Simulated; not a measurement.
All-electron atom: Pa XLVII in [Kr] 4d9 (the NIST ground configuration).

Calculated with a radial shooting solver on a logarithmic mesh with Libxc functionals: non-relativistic Kohn-Sham, LB94 model potential, spin-polarised, spherical densities, point nucleus; open shells are filled with parallel spins first (spin-orbit coupling, left out, can overturn this in heavy ions); relativity is left out, which matters for an element this heavy.

Energy parts (hartree):
kinetic: 23645.9280
electron-nucleus: -52296.5998
Hartree: 5363.5953
(The LB94 potential has no energy functional, so no total or exchange-correlation energy is given.)

Orbitals (lengths in bohr, moments of r in powers of bohr):
orbital,occ.,eigenvalue (hartree),<r^4>,<r^2>
1s down,1,-3695.217,3.414e-07,0.0003683
1s up,1,-3695.214,3.414e-07,0.0003683
2s up,1,-704.7189,0.00005346,0.005659
2s down,1,-704.6932,0.00005346,0.005658
2p up,3,-684.3527,0.00003313,0.004154
2p down,3,-684.3391,0.00003313,0.004154
3s up,1,-234.2104,0.001634,0.03337
3s down,1,-234.2097,0.001633,0.03337
3p up,3,-224.4723,0.001412,0.03041
3p down,3,-224.4632,0.001412,0.03041
3d up,5,-206.3355,0.0008965,0.02300
3d down,5,-206.3054,0.0008968,0.02301
4s up,1,-106.6819,0.02391,0.1317
4s down,1,-106.6006,0.02392,0.1317
4p up,3,-102.1963,0.02348,0.1294
4p down,3,-102.1161,0.02348,0.1294
4d up,5,-94.09381,0.02154,0.1215
4d down,4,-94.02171,0.02154,0.1215
5s up,0,-61.43304,0.1919,0.3797
5s down,0,-61.39469,0.1922,0.3800
5p up,0,-59.25598,0.1975,0.3836
5p down,0,-59.21890,0.1978,0.3839

The highest occupied level is 4d down at -2558.5 eV. The electron density at the nucleus is 5.439e+05 e/bohr^3. Spin moment in Bohr magnetons: 1.

Time and hardware: the calculation behind this took 0.16 s of wall time on one thread (processor not recorded).
